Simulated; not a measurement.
Ideal-gas functions of Cl₂GeH₄OSi, SMILES `Cl[SiH](Cl)[O][GeH3]` at 400 K and 1 bar, from a frequency run at PBE0-D4/def2-TZVP.

Molar mass 191.63 g/mol, point group C1 (symmetry number 1), electronic degeneracy 1, moments of inertia 240.399, 572.669, 723.547 u Å². Harmonic wavenumbers (cm⁻¹, unscaled): 23, 30, 65, 182, 255, 329, 466, 567, 578, 642, 648, 805, 825, 859, 870, 874, 1075, 2178, 2188, 2196, 2304.

Use S(trans) = R[1.5 ln M + 2.5 ln T − 1.1517]; rotational temperatures θ = 24.2544 K / I; S(rot) = R[ln(√π/σ · √(T³/θAθBθC)) + 1.5]; for each mode x = 1.438777 ν̃/T, S = R[x/(eˣ − 1) − ln(1 − e⁻ˣ)] and H = RT x/(eˣ − 1); 1 cm⁻¹ = 0.0119627 kJ/mol; R = 8.31446 J/(mol·K).

Q: By hand: the entropy, in J/(mol·K).

A: Translation 180.5. Rotation: θ = 0.1009, 0.0424, 0.0335 K, giving 128.7. Vibration, mode by mode: 29.04, 26.83, 20.42, 11.98, 9.32, 7.38, 4.93, 3.69, 3.58, 2.99, 2.94, 1.88, 1.78, 1.61, 1.56, 1.54, 0.86, 0.03, 0.03, 0.03, 0.02, in all 132.4. Electronic 0.0. Sum 441.6 J/(mol·K).

Q: By hand: H − E and G − E in kJ/mol, counted from the electronic energy.

A: Zero-point energy ½ × 17959 × 0.0119627 = 107.4; thermal vibration 23.2; translation, rotation and pV give 4 RT = 13.3. H − E = 143.9 kJ/mol, and G − E = 143.9 − 400 × 441.6/1000 = -32.7 kJ/mol.

Vibration gives 30 % of the entropy, 76.3 J/(mol·K) of it from the modes under 150 cm⁻¹: soft modes count most, and the harmonic formula is weakest for them. The sum counts one conformer and one mirror image; others add a mixing term.

Wall times of runs on this molecule (9 atoms): PBE0-D4/def2-TZVP relaxation, 35 s; PBE0-D4/def2-TZVP vibrational analysis, 2.5 min. They ran on 4 threads of AMD EPYC 7B13. The hosts were shared, and the program was a development build.
